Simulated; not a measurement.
Reactions of `O=C=N[SiH](F)Cl`.

Calculated with an electronic-structure code (gas phase, PBE0-D4/def2-TZVP geometries, no zero-point term in ΔE). CCSD(T)/CBS adds triple-zeta CCSD(T) − MP2 to the extrapolated MP2 energy (def2 sets, frozen cores). This one scheme is used for every species. Elements past krypton have def2 core potentials. For Ge, In, Sn outer-core shells are correlated without core-valence functions, which leaves a few kJ/mol of doubt a bond. Scalar relativity is left out up to krypton. One conformer a species, not always the lowest.

Task: Order these by ΔE at CCSD(T)/CBS, lowest first. (Estimate.)
A. `O=C=N[SiH](F)Cl` + `CC1=C(Cl)C1` → `O=C=N[Si](F)(Cl)Cl` + `CC1=CC1`
B. `O=C=N[SiH](F)Cl` + `[Cl][SnH3]` → `F[SiH](Cl)Cl` + `O=C=[N][SnH3]`
C. `O=C=N[SiH](F)Cl` + `O[SiH](Cl)[SiH2]F` → `O[Si@H](Cl)[Si@H](F)Cl` + `O=C=N[SiH2]F`
D. `O=C=N[SiH](F)Cl` + `[Cl][In]([Cl])[CH]1BO1` → `F[Si@H](Cl)[C@H]1BO1` + `O=C=[N][In]([Cl])[Cl]`
E. `O=C=N[SiH](F)Cl` + `C=C[SiH](C)S` → `C[Si](F)(Cl)N=C=O` + `C=C[SiH2]S`
F. `O=C=N[SiH](F)Cl` + `[SiH3]Cl` → `F[SiH2]Cl` + `O=C=N[SiH2]Cl`
G. `O=C=N[SiH](F)Cl` + `[OH][GeH3]` → `F[SiH](Cl)[O][GeH3]` + `N=C=O`

Result: A (-153.8 kJ/mol), G (-39.1 kJ/mol), E (-11.3 kJ/mol), C (-1.1 kJ/mol), F (+8.5 kJ/mol), D (+33.1 kJ/mol), B (+44.1 kJ/mol).

Largest T1 diagnostic: 0.018, for `N=C=O`.

Wall times of runs on species here: PBE0-D4/def2-TZVP vibrational analysis (19 runs), 11 s to 6.3 min each. They ran on 2 to 4 threads of various AMD EPYC, Arm Neoverse and Intel Xeon processors (where recorded), plus one NVIDIA H100 GPU for one of the runs. Some shared hosts and GPUs; development build.
